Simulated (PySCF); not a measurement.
B(Me)(SiH3)2 (CH9BSi2), SMILES [SiH3]B([SiH3])C. Atoms are numbered in the order given.

```xyz
13

B      0.4491    -0.0540    -0.1222
C      1.9687    -0.1147    -0.4932
H      2.5089    -1.0052    -0.1364
H      2.3822     0.7452     0.0803
H      2.2106     0.0853    -1.5489
Si    -0.2918    -0.9438     1.5366
H     -1.6137    -1.5863     1.2559
H     -0.5272     0.1241     2.5616
H      0.6118    -1.9724     2.1405
Si    -0.8514     1.0038    -1.2544
H     -1.9644     1.6095    -0.4605
H     -1.4641     0.0321    -2.2181
H     -0.1964     2.0863    -2.0540
```

Coordinates come from a ωB97X-D3(BJ)/def2-SVP optimisation. This is a generated structure with no PubChem entry under its InChIKey; it may be hypothetical.

Level of theory: PBE/def2-TZVP run with PySCF.

Atomic charges (e):

```
atom  meta-Löwdin  Mulliken
----  -----------  --------
B1          -0.13      0.16
C2          -0.43       [?]
H3           0.13      0.14
H4           0.16      0.15
H5           0.13      0.14
Si6          0.26       [?]
H7          -0.06       [?]
H8          -0.06       [?]
H9          -0.07       [?]
Si10         0.26       [?]
H11         -0.07       [?]
H12         -0.05       [?]
H13         -0.07       [?]
```

Problem. Fill in the missing entries. (Estimate from the structure and the level; the computed values follow.)

Solution. 
- C2, Mulliken: -0.38
- Si6, Mulliken: -0.04
- H7, Mulliken: -0.02
- H8, Mulliken: -0.02
- H9, Mulliken: -0.03
- Si10, Mulliken: -0.04
- H11, Mulliken: -0.02
- H12, Mulliken: -0.02
- H13, Mulliken: -0.03

Computed Mayer and Wiberg (Löwdin basis) orders of the bonds:
```json
[
 {"bond": "B1–C2", "Mayer": "1.07", "Wiberg": "1.43"},
 {"bond": "C2–H3", "Mayer": "0.94", "Wiberg": "0.86"},
 {"bond": "C2–H4", "Mayer": "0.89", "Wiberg": "0.80"},
 {"bond": "C2–H5", "Mayer": "0.94", "Wiberg": "0.86"},
 {"bond": "B1–Si6", "Mayer": "0.96", "Wiberg": "1.17"},
 {"bond": "Si6–H7", "Mayer": "0.94", "Wiberg": "0.92"},
 {"bond": "Si6–H8", "Mayer": "0.93", "Wiberg": "0.91"},
 {"bond": "Si6–H9", "Mayer": "0.94", "Wiberg": "0.93"},
 {"bond": "B1–Si10", "Mayer": "0.95", "Wiberg": "1.16"},
 {"bond": "Si10–H11", "Mayer": "0.95", "Wiberg": "0.93"},
 {"bond": "Si10–H12", "Mayer": "0.92", "Wiberg": "0.91"},
 {"bond": "Si10–H13", "Mayer": "0.94", "Wiberg": "0.93"}
]
```
